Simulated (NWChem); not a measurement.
# GaH4SF; SMILES of its parts S.[F][GaH2]

```xyz
7

Ga     0.3780     0.7638     0.0090
H      1.0004     1.0010     1.4227
H      1.0023     0.9513    -1.4139
F     -1.4120     0.8423     0.0059
S      0.0200    -1.8634     0.0490
H     -1.2548    -1.4155     0.1669
H     -0.0788    -1.9795    -1.2937
```
Atoms are numbered in this order, from 1.

All runs: NWChem. Medium grid unless said otherwise, to which SCAN and Minnesota functionals are sensitive. The geometry was optimised at PBE0/def2-SVP. Hybrids' shares of exact exchange are those that their runs print; pure functionals count as 0. The functionals differ in more than this share.

```
row              share of exact exchange  highest occupied level (eV)
---------------  -----------------------  ---------------------------
PBE/def2-SVP                        0.00                        -6.72
KT2/def2-SVP                        0.00                        -6.82
TPSSh/def2-SVP                      0.10                     withheld
B3LYP/def2-SVP                      0.20                        -7.96
M06/def2-SVP                        0.27                        -8.19
PW6B95/def2-SVP                     0.28                        -8.30
M06-2X/def2-SVP                     0.54                        -9.48
```

Question: Fit a straight line of the last column on the one before it, predict the withheld value, and compare with the run.

Answer: 
1. Means of the 6 shown rows: x = 0.215, y = -7.912. Slope Σ(x − x̄)(y − ȳ)/Σ(x − x̄)² = -1.040/0.2056 = -5.062; intercept -6.823.
2. The shown rows scatter about the line by 0.077 (root mean square); the largest residual is -0.12, at B3LYP/def2-SVP.
3. At x = 0.10 (TPSSh/def2-SVP; inside the shown range) the line gives -7.33.
4. The run gives -7.54, -0.21 from the line, 2.7 times the scatter.
